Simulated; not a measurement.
The numbers below are computed, except where a source is named.
Mt, 109 electrons, occupied as [Rn] 5f14 6d7.5 7s1.5 (fractional occupations, a model configuration).

Code: a radial shooting solver on a logarithmic mesh with Libxc functionals. Model: Dirac Kohn-Sham, BP86, spin-unpolarised, spherical densities, point nucleus; open shells fill j = l - 1/2 first.

Energy parts (Ry):
part                        energy
total                  -88143.3358
kinetic                124501.4608
electron-nucleus      -242995.7071
Hartree                 31693.3654
exchange-correlation    -1342.4549

Orbitals (lengths in bohr, moments of r in powers of bohr; <r^-3> diverges for s and p1/2):
\begin{tabular}{lrrrrrr}
orbital & occ. & eigenvalue (Ry) & <r^4> & <r^-3> & <r^2> & small-component weight \\ \hline
1s1/2 & 2 & -13152.67 & 7.270e-08 & - & 0.0001530 & 1.95e-01 \\
2s1/2 & 2 & -2636.953 & 8.911e-06 & - & 0.002190 & 4.76e-02 \\
2p1/2 & 2 & -2551.949 & 4.787e-06 & - & 0.001438 & 4.77e-02 \\
2p3/2 & 4 & -1865.457 & 0.00001329 & 66670 & 0.002591 & 3.67e-02 \\
3s1/2 & 2 & -700.0895 & 0.0003209 & - & 0.01444 & 1.66e-02 \\
3p1/2 & 2 & -662.3745 & 0.0002637 & - & 0.01274 & 1.66e-02 \\
3p3/2 & 4 & -497.3500 & 0.0005505 & 17880 & 0.01873 & 1.33e-02 \\
3d3/2 & 4 & -443.6316 & 0.0003333 & 3233 & 0.01375 & 1.32e-02 \\
3d5/2 & 6 & -414.6273 & 0.0004027 & 2203 & 0.01528 & 1.25e-02 \\
4s1/2 & 2 & -196.3149 & 0.006083 & - & 0.06519 & 6.42e-03 \\
4p1/2 & 2 & -178.7143 & 0.005958 & - & 0.06378 & 6.30e-03 \\
4p3/2 & 4 & -132.2334 & 0.01126 & 5170 & 0.08824 & 5.04e-03 \\
4d3/2 & 4 & -106.3387 & 0.01079 & 909.4 & 0.08423 & 4.81e-03 \\
4d5/2 & 6 & -98.65960 & 0.01260 & 598.2 & 0.09126 & 4.55e-03 \\
4f5/2 & 6 & -64.62171 & 0.01060 & 161.1 & 0.07907 & 4.19e-03 \\
4f7/2 & 8 & -62.38958 & 0.01140 & 146.7 & 0.08219 & 4.08e-03 \\
5s1/2 & 2 & -49.08877 & 0.09076 & - & 0.2555 & 2.38e-03 \\
5p1/2 & 2 & -41.50494 & 0.1013 & - & 0.2680 & 2.26e-03 \\
5p3/2 & 4 & -28.52100 & 0.1920 & 1435 & 0.3688 & 1.75e-03 \\
5d3/2 & 4 & -17.89934 & 0.2640 & 225.1 & 0.4233 & 1.51e-03 \\
5d5/2 & 6 & -16.04454 & 0.3128 & 144.8 & 0.4604 & 1.41e-03 \\
5f5/2 & 6 & -3.73505 & 0.8383 & 27.06 & 0.6926 & 9.67e-04 \\
5f7/2 & 8 & -3.37450 & 0.9380 & 24.09 & 0.7295 & 9.26e-04 \\
6s1/2 & 2 & -8.16888 & 1.754 & - & 1.114 & 6.65e-04 \\
6p1/2 & 2 & -5.61031 & 2.499 & - & 1.311 & 5.66e-04 \\
6p3/2 & 4 & -3.14852 & 5.943 & 250.3 & 1.997 & 3.74e-04 \\
6d3/2 & 4 & -0.49538 & 36.20 & 20.31 & 4.357 & 1.80e-04 \\
6d5/2 & 3.5 & -0.33936 & 58.06 & 11.48 & 5.369 & 1.49e-04 \\
7s1/2 & 1.5 & -0.59070 & 110.6 & - & 8.339 & 8.46e-05 \\
\end{tabular}

The highest occupied level is 6d5/2 at -4.617 eV. The density falls to 0.001 e/bohr^3 at r = 4.54 bohr. Summed over all electrons, <r^2> = 81.45 bohr^2, which gives a Langevin (diamagnetic) susceptibility term of -64.5 x 10^-6 cm^3/mol.

The calculation behind this needed 0.42 s of wall time on one thread (processor not recorded).
